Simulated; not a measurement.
Results of a calculation; reference values are marked as such.
A nucleus of charge 96.4 with 95 electrons, 95 electrons, occupied as [Rn] 5f7 7s2. Level of theory: Dirac Kohn-Sham, BLYP, spin-unpolarised, spherical densities, point nucleus; open shells are shared between the two j in proportion to 2j + 1 (a radial shooting solver on a logarithmic mesh with Libxc functionals).

Spin-orbit splittings of the eigenvalues, e(l+1/2) - e(l-1/2), with zeta = 2 splitting/(2l+1) and mean radii in bohr:

| shell | occ. | splitting (eV) | zeta (eV) | <r> j=l-1/2 | <r> j=l+1/2 |
|---|---|---|---|---|---|
| 2p | 6 | 4847 | 3232 | 0.04221 | 0.05308 |
| 3p | 6 | 1131 | 753.8 | 0.1283 | 0.1478 |
| 3d | 10 | 222.8 | 89.12 | 0.1271 | 0.1327 |
| 4p | 6 | 301.8 | 201.2 | 0.2940 | 0.3317 |
| 4d | 10 | 54.49 | 21.80 | 0.3266 | 0.3376 |
| 4f | 14 | 14.76 | 4.217 | 0.3226 | 0.3279 |
| 5p | 6 | 75.64 | 50.43 | 0.6293 | 0.7092 |
| 5d | 10 | 11.29 | 4.518 | 0.7819 | 0.8094 |
| 5f | 7 | 1.507 | 0.4306 | 1.166 | 1.199 |
| 6p | 6 | 12.63 | 8.422 | 1.473 | 1.714 |

The run behind this took 0.24 s (wall time) on one thread (processor not recorded).
